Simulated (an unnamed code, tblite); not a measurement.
Forces on GeC3 at its PBE-D4/def2-TZVP geometry. Charge 0, multiplicity 1.

The xTB rows come from tblite. The structure comes from a short search, and lower isomers may exist.

GFN1-xTB (tblite), largest force 2.60 eV/Å:

```xyz
4
positions Å, forces eV/Å
Ge   -1.229    1.083   -0.320    0.614   -0.542    0.163
C     1.015   -0.893    0.260   -1.920    1.685   -0.482
C    -0.337   -0.659   -0.171    1.305    0.256    0.455
C     0.551    0.469    0.232    0.001   -1.399   -0.136
```

GFN2-xTB (tblite), largest force 1.58 eV/Å:

```
Ge 0.056 -0.050 0.018
C -1.170 1.026 -0.290
C 0.602 -0.430 0.157
C 0.511 -0.545 0.116
```

PBE-D4/def2-TZVP (unnamed code), largest force 0.00 eV/Å:

```
Ge 0.002 -0.002 0.001
C 0.001 0.000 0.000
C 0.000 0.002 0.000
C -0.002 0.000 -0.001
```

Cost: 3 timed runs behind this (inputs of 4 atoms) took up to 1.1 s of wall time each, on 1 to 4 threads of Arm Neoverse V1. The hosts were shared, so the times are rough. The unnamed code was a development build.
